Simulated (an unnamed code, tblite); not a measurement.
Species of one formula, VC$_{6}$S$_{2}$N$_{2}$O$_{8}$²⁻ (doublet), each relaxed with PBE-D4/def2-SVP in the unnamed code.

The xTB rows come from tblite. Correlated methods freeze 31 core orbitals; core or outer-core shells of V are correlated, in sets that lack core-valence functions. Single mean-field runs in def2-TZVP are fitted with def2-universal-jkfit. A multiply charged anion in the gas phase is held together partly by the finite basis.

A: At PBE-D4/def2-SVP, PBE-D4/def2-TZVP, r2SCAN-D4/def2-TZVP the highest occupied level of the charge -2 doublet lies above zero (up to 1.54 eV). It is a level of α spin, whose loss leaves a singlet; that state wasn't run at this geometry and level. The electron is either unbound and held by the finite basis, or the level is raised by self-interaction error. B: At PBE-D4/def2-SVP, PBE-D4/def2-TZVP, r2SCAN-D4/def2-TZVP the highest occupied level of the charge -2 doublet lies above zero (up to 1.61 eV). It is a level of α spin, whose loss leaves a singlet; that state wasn't run at this geometry and level. The electron is either unbound and held by the finite basis, or the level is raised by self-interaction error.

Other spin states weren't relaxed.

A: trans-[V(NCS)2(ox)2]2- (VC6S2N2O8²⁻)

B: cis-[V(NCS)2(ox)2]2- (VC6S2N2O8²⁻)

Task: Estimate which lies lowest at each level, and how far above it the others are (eV).

Result: 
| level | A | B |
| --- | --- | --- |
| GFN1-xTB | 0.09 | 0.00 |
| GFN2-xTB | 0.25 | 0.00 |
| HF/def2-SVP | 0.18 | 0.00 |
| PBE-D4/def2-SVP | 0.19 | 0.00 |
| PBE-D4/def2-TZVP | 0.20 | 0.00 |
| r2SCAN-D4/def2-TZVP | 0.20 | 0.00 |
| PBE0-D4/def2-SVP | 0.19 | 0.00 |
| PBE0-D4/def2-TZVP | 0.20 | 0.00 |
| ωB97M-V/def2-TZVP | 0.21 | 0.00 |
| RPA@PBE/def2-SVP | 0.16 | 0.00 |
| MP2/def2-SVP | 0.20 | 0.00 |
Point groups (tolerance 0.1 Å): A not assigned, B C2. A and B have the same bonds, so they are conformers or stereoisomers.

Time and hardware: timed runs behind this (inputs of 19 atoms), on AMD EPYC 7R13. For example: wB97M-V/def2-TZVP single point in the unnamed code (2 runs), 13 to 23 s each on one NVIDIA H100 GPU, with 2 threads. Each time covers all that its run computed. The hosts and some GPUs were shared, so the times are rough. The unnamed code was a development build.
